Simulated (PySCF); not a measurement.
**allylbenzene: adiabatic energies of losing or gaining an electron at several levels**

Structure: `C=CCc1ccccc1` (C9H10).

All levels share the PBE0-D3(BJ)/def2-SVP structures and the PBE0-D3(BJ)/def2-SVP thermal terms; only the single-point energies (PySCF) change. Values are adiabatic energies of losing or gaining an electron (0 K, eV).

| level | ionisation energy to the radical cation |
| --- | --- |
| B97-2/pcseg-1 (grid 3) | 8.48 |
| ωB97X-D3(BJ)/ma-def2-SVP | 8.77 |

The spread: 0.29 eV, from 8.48 to 8.77.

Note: ma-def2-SVP is a small basis, whose errors can reach tens of kJ/mol.

---

# How the method moves the adiabatic energies of losing or gaining an electron of propylthio radical

Structure: `CCC[S]` (C3H7S•). The parent is a doublet.

All levels share the PBE0-D3(BJ)/ma-def2-SVP structures and the PBE0-D3(BJ)/ma-def2-SVP thermal terms; only the single-point energies (PySCF) change. Values are adiabatic energies of losing or gaining an electron (0 K, eV).

Measured (NIST Chemistry WebBook): adiabatic electron affinity 2.00 eV.

```jsonl
{"level": "ωB97X-D3(BJ)/def2-TZVP", "electron affinity to the singlet anion": "1.71"}
{"level": "ωB97X-D3(BJ)/ma-def2-TZVP", "electron affinity to the singlet anion": "1.91"}
```

The spread: 0.19 eV, from 1.71 to 1.91.

Bases without diffuse functions serve anions poorly.

Differences come from unrounded values, so a last digit can differ from that of the printed terms.

---

**4-bromobenzonitrile: adiabatic energies of losing or gaining an electron at several levels**

Structure: `N#Cc1ccc(Br)cc1` (C7H4BrN).

All levels share the PBE0-D3(BJ)/def2-SVP structures and the PBE0-D3(BJ)/def2-SVP thermal terms; only the single-point energies (PySCF) change. Values are adiabatic energies of losing or gaining an electron (0 K, eV).

| level | ionisation energy to the radical cation |
| --- | --- |
| B97-2/def2-SV(P) (grid 4) | 9.08 |
| ωB97X-D3(BJ)/ma-def2-SVP | 9.48 |

The spread: 0.41 eV, from 9.08 to 9.48.

Known limits: ma-def2-SVP is a small basis, whose errors can reach tens of kJ/mol; spin-orbit coupling is left out of the energies, which matters for open shells on the heavier atoms; atoms from Ga to Kr are treated without relativity.

Differences come from unrounded values, so a last digit can differ from that of the printed terms.

Cost: 6 timed runs behind this (inputs of 11 to 19 atoms) took 67 s to 69 min of wall time each (median 6.7 min), on one thread of AMD EPYC 9R14 or Arm Neoverse V1. The hosts were shared, so the times are rough.
